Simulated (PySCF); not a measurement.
# Correlation energy of Po²⁺ (polonium, charge +2)

[Xe] 4f14 5d10 6s1 6p3, high-spin 5S determinant (an excited configuration). All numbers are calculated (PySCF 2.14, scalar relativity by spin-free X2C-1e, in ANO-RCC-VTZP). Frozen: [Xe] 4f14 5d10; 4 electrons correlated.

| level | correlation energy (mhartree) |
| --- | --- |
| CCSD | -17.91 |
| (T) | -0.17 |
| CCSD(T) | -18.08 |

Diagnostics: T1 = 0.0013, D1 = 0.0023, largest double amplitude 0.042.

Problem. Is a single reference adequate?

Solution. Yes, within this model without spin-orbit coupling: T1 lies below 0.03 and no double amplitude reaches 0.07.

Spin-orbit coupling is strong in this species, so the high-spin LS determinant is a model state.
